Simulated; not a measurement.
Isomers of CH6AlBSi, relaxed with PBE0-D4/def2-TZVP; electronic energies, one conformer each and not always the lowest. Functionals use def2-TZVPP; CBS adds triple-zeta CCSD(T) − MP2 to the MP2 limit of def2-TZVPP and def2-QZVPP.

Question: Order them by energy at frozen-core CCSD(T)/CBS, lowest first. (Estimate.)
A. `[BH]1C[SiH2][AlH]1`
B. `[CH3][Al]1[BH][SiH2]1`
C. `C[SiH]1[BH][AlH]1`

Answer: B (0.0 kcal/mol), A (1.4 kcal/mol), C (10.3 kcal/mol).

Question: How do HF/CBS(def2), r2SCAN-D4, B3LYP, PBE0-D4 place them (kcal/mol, against `[CH3][Al]1[BH][SiH2]1`)? (Best estimate.)

Answer: Computed: 
```
              isomer  HF/CBS(def2)  r2SCAN-D4  B3LYP  PBE0-D4
`[BH]1C[SiH2][AlH]1`          -1.4        1.0    2.3     -0.2
 `C[SiH]1[BH][AlH]1`          10.4       11.0   10.5      9.9
```

B3LYP here is the variant with VWN-RPA as its local correlation; programs differ in this.

Wall times of runs on species here: PBE0-D4/def2-TZVP vibrational analysis (3 runs), 2.8 to 3 min each. They ran on 2 threads of Arm Neoverse V1 or Arm Neoverse V2. Shared hosts; development build.
